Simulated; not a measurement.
Reactions of `F[Si](F)(Cl)[SiH](Cl)Cl`.

Isolated molecules relaxed with PBE0-D4/def2-TZVP; ΔE leaves out vibrations. CCSD(T)/CBS is the MP2 limit (def2-TZVPP, def2-QZVPP) plus CCSD(T) − MP2 in def2-TZVPP, frozen cores. Small cases extrapolate CCSD(T) itself. For Ge outer-core shells are correlated without core-valence functions, which leaves a few kJ/mol of doubt a bond. Scalar relativity is left out up to krypton. Each species was taken in one conformer, which may not be the lowest.

**Question.** Order these by ΔE at CCSD(T)/CBS, lowest first. (Estimate.)
A. `F[Si](F)(Cl)[SiH](Cl)Cl` + H₂S → `F[Si](F)(S)Cl` + `Cl[SiH2]Cl`
B. `F[Si](F)(Cl)[SiH](Cl)Cl` → `F[Si](F)(Cl)Cl` + `[SiH]Cl`
C. `F[Si](F)(Cl)[SiH](Cl)Cl` → `F[Si]Cl` + `F[SiH](Cl)Cl`
D. `F[Si](F)(Cl)[SiH](Cl)Cl` + `O[SiH2]F` → `O[SiH](F)[SiH](Cl)Cl` + `F[SiH](F)Cl`
E. `F[Si](F)(Cl)[SiH](Cl)Cl` + CH₃OH → `CO[SiH](Cl)Cl` + `F[SiH](F)Cl`
F. `F[Si](F)(Cl)[SiH](Cl)Cl` + H₂ → `F[SiH](F)[SiH](Cl)Cl` + HCl
G. `F[Si](F)(Cl)[SiH](Cl)Cl` + `[NH2][GeH2][Cl]` → `[Cl][GeH2][NH][SiH](Cl)Cl` + `F[SiH](F)Cl`
H. `F[Si](F)(Cl)[SiH](Cl)Cl` + H₂ → `F[Si](F)(Cl)[SiH2]Cl` + HCl

**Answer.** E (-32.3 kcal/mol), G (-22.3 kcal/mol), A (-17.1 kcal/mol), D (-1.0 kcal/mol), H (+18.0 kcal/mol), F (+21.1 kcal/mol), C (+32.7 kcal/mol), B (+44.6 kcal/mol).

Largest T1 diagnostic: 0.014, for `F[Si]Cl`.

Extrapolated directly: `F[Si](F)(Cl)[SiH](Cl)Cl` → `F[Si](F)(Cl)Cl` + `[SiH]Cl`.

Wall-clock times of runs on species here: PBE0-D4/def2-TZVP vibrational analysis (16 runs), 0.15 s to 2.3 min each. They ran on 2 to 4 threads of various AMD EPYC, Arm Neoverse and Intel Xeon processors (where recorded), plus one NVIDIA H100 GPU for one of the runs. Some shared hosts and GPUs; development build.
